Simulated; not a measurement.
Reaction (substitution at a C–C bond): `OCCOCCO` + `[SiH3]S` → `OCS[SiH3]` + `COCCO`

Isolated molecules relaxed with PBE0-D4/def2-TZVP; ΔE leaves out vibrations. CCSD(T)/CBS is the MP2 limit (def2-TZVPP, def2-QZVPP) plus CCSD(T) − MP2 in def2-TZVPP, frozen cores. Functionals use def2-TZVPP. B3LYP here is the variant with VWN-RPA as its local correlation; programs differ in this. Each species was taken in one conformer, which may not be the lowest.

`OCCOCCO`:

```xyz
17

O     2.597   -0.351    2.228
C     1.562    0.348    1.576
C     0.788   -0.551    0.635
O    -0.212    0.211    0.015
C    -0.976   -0.518   -0.916
C    -1.914    0.452   -1.588
O    -1.215    1.457   -2.281
H     2.205   -0.978    2.841
H     0.870    0.816    2.287
H     2.039    1.148    1.006
H     0.339   -1.386    1.198
H     1.471   -0.986   -0.109
H    -1.545   -1.314   -0.412
H    -0.317   -0.983   -1.663
H    -2.586    0.884   -0.834
H    -2.526   -0.079   -2.320
H    -0.580    1.829   -1.661
```

`[SiH3]S`:

```xyz
6

Si    0.271    0.451    0.038
S    -1.459   -0.800   -0.063
H     1.112    0.128    1.218
H    -0.264    1.828    0.160
H     1.101    0.337   -1.187
H    -0.762   -1.944   -0.167
```

`OCS[SiH3]`:

Cartesian coordinates in Å:
```
O -1.557 -0.570 -1.280
C -1.229 0.524 -0.489
S 0.490 1.136 -0.703
Si 1.463 -0.138 0.693
H -0.995 -1.312 -1.038
H -1.867 1.349 -0.806
H -1.398 0.341 0.578
H 2.919 0.106 0.570
H 1.169 -1.569 0.393
H 1.006 0.132 2.082
```

`COCCO`:

Z-matrix (Å, degrees):
```
C
O 1 1.401
H 1 1.099 2 111.4
H 1 1.090 2 107.7 3 -119.5
H 1 1.099 2 111.4 3 121.2
C 2 1.407 1 112.9 3 -59.9
C 6 1.507 2 107.4 1 174.7
H 6 1.101 2 110.7 1 -64.7
H 6 1.100 2 110.1 1 55.0
O 7 1.407 6 111.7 2 -60.9
H 7 1.099 6 109.1 2 62.3
H 7 1.093 6 109.6 2 -179.6
H 10 0.963 7 106.4 6 50.7
```

| level | ΔE (eV) |
| --- | --- |
| B3LYP-D4 | 0.13 |
| r2SCAN | 0.13 |
| PBE0 | 0.16 |
| HF/def2-TZVPP | 0.32 |
| CCSD/def2-TZVPP | 0.26 |
| HF/def2-QZVPP | 0.31 |
| SCS-MP2/def2-QZVPP | 0.19 |
| HF/CBS(def2) | 0.31 |

(1) What does CCSD(T)/CBS give? (Estimate.)

Largest T1 diagnostic among the species: 0.012.

Answers

(1) The calculation gave: +0.19 eV. The listed levels differ from it by -0.06, -0.06, -0.03, 0.13, 0.07, 0.12, 0.00, 0.12 eV.

From PBE to PBE0 (25 % exact exchange), in def2-TZVPP and without D4, ΔE moves by +0.06 eV. In def2-TZVPP, CCSD(T) changes the Hartree–Fock value by −0.09 eV (the triples alone add −0.04 eV) and MP2 changes it by −0.13 eV. The D4 term adds −0.04 eV with B3LYP and −0.02 eV with PBE0; it sums over pairs of atoms, weighted by their polarisabilities, and B3LYP, whose exchange is more repulsive, gets the larger term.

CCSD(T)/CBS has its own doubt, a few kJ/mol and more with outer-core shells, so smaller differences from it don't rank the levels.

Wall times of runs on species here (6 to 17 atoms): PBE0-D4/def2-TZVPP single point (4 runs), 2.4 to 13 s each on 2 threads, plus one NVIDIA H100 GPU for one of the runs; B3LYP-D4/def2-TZVPP single point (4 runs), 2.4 to 12 s each on 2 threads, plus one NVIDIA H100 GPU for one of the runs; MP2/def2-QZVPP single point (4 runs), 5.5 to 29 s each on 2 threads, plus one NVIDIA H100 GPU for 2 of the runs; PBE0-D4/def2-TZVP relaxation (4 runs), 7.5 to 50 s each on 2 threads, plus one NVIDIA H100 GPU for 2 of the runs; CCSD(T)/def2-TZVPP single point (4 runs), 8 s to 2.1 min each on 2 threads, plus one NVIDIA H100 GPU for 2 of the runs; PBE0-D4/def2-TZVP vibrational analysis (2 runs), 28 s to 3 min each on 2 threads. They ran on AMD EPYC 7R13 or Arm Neoverse V1 (where recorded). Some hosts and some GPUs were shared with other jobs. The program was a development build.
